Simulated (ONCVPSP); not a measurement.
## Scattering properties, ONCV potential for plutonium

plutonium (Pu), optimised norm-conserving Vanderbilt (ONCV), made with ONCVPSP 4.0.1 (PW91, scalar-relativistic). Core [Xe] 4f14 5d10, reference 5f6 6s2 6p6 7s1.75 7p0.25. Waves: 6s+7s: rc 2.40 bohr, ncon 3, nbas 7, qcut 7.5 1/bohr, 3 projectors, debl 2.1 Ha; 6p+7p: rc 2.35 bohr, ncon 5, nbas 9, qcut 6 1/bohr, 2 projectors; d scattering state at 0.25 Ha: rc 2.55 bohr, ncon 4, nbas 8, qcut 3.7 1/bohr, 2 projectors, debl 0.7 Ha; 5f: rc 1.55 bohr, ncon 3, nbas 7, qcut 10.7 1/bohr, 3 projectors, debl 0.9 Ha. Local part: polynomial inside 1.35 bohr (lpopt 4, dvloc0 4 Ha). Core correction: Teter function, fcfact 2.5, rcfact 1.65.

In the d channel the program set the typed energies aside and used 0.050, 0.750 Ha.

The phase is arctan(r·R′/R) of the radial function R(r), unwrapped; energies in Ha, scanned from -3 to 5 Ha. A pole is an energy at which the radial function vanishes at the test radius. The pseudo phase is shifted by a multiple of π to meet the all-electron one at the reference energy, and phase errors are pseudo minus all-electron; the curves can meet again beyond the range given. Levels narrower than the energy grid can be missing from the lists of poles.

Task: For each channel, where are the poles, and over which energies does the pseudopotential scatter like the atom?

Result:

```json
{"channel": "s", "radius (bohr)": "2.44", "reference energy (Ha)": "-0.15", "poles, all-electron": "-1.67, 2.92", "poles, pseudo": "-1.67, 2.92", "unbroken range about the reference energy with phases within 0.05 rad": "the whole range", "phase error 1 Ha above the reference energy (rad)": "+0.000"}
{"channel": "p", "radius (bohr)": "2.38", "reference energy (Ha)": "-0.04", "poles, all-electron": "-0.35, 4.69", "poles, pseudo": "-0.35, 4.45", "unbroken range about the reference energy with phases within 0.05 rad": "the whole range", "phase error 1 Ha above the reference energy (rad)": "-0.001"}
{"channel": "d", "radius (bohr)": "2.59", "reference energy (Ha)": "0.05", "poles, all-electron": "0.90", "poles, pseudo": "0.90, 4.54", "unbroken range about the reference energy with phases within 0.05 rad": "below 2.3", "phase error 1 Ha above the reference energy (rad)": "-0.000"}
{"channel": "f", "radius (bohr)": "1.57", "reference energy (Ha)": "-0.09", "poles, all-electron": "0.97", "poles, pseudo": "0.97", "unbroken range about the reference energy with phases within 0.05 rad": "the whole range", "phase error 1 Ha above the reference energy (rad)": "-0.000"}
```

Phases in the p channel:

| E (Ha) | all-electron | pseudo |
| --- | --- | --- |
| -2.98 | 1.313 | 1.313 |
| -2.54 | 1.266 | 1.266 |
| -2.10 | 1.181 | 1.181 |
| -1.66 | 0.964 | 0.964 |
| -1.22 | -0.137 | -0.137 |
| -0.78 | -1.327 | -1.327 |
| -0.34 | -1.575 | -1.575 |
| 0.10 | -1.701 | -1.701 |
| 0.54 | -1.823 | -1.823 |
| 0.98 | -2.026 | -2.026 |
| 1.42 | -2.609 | -2.615 |
| 1.86 | -3.844 | -3.857 |
| 2.30 | -4.327 | -4.335 |
| 2.74 | -4.494 | -4.500 |
| 3.18 | -4.578 | -4.584 |
| 3.62 | -4.630 | -4.638 |
| 4.06 | -4.669 | -4.680 |
| 4.50 | -4.700 | -4.716 |
| 4.94 | -4.728 | -4.756 |

Timing: the ONCVPSP run behind this took 9.3 s of wall time on one thread (processor not recorded).
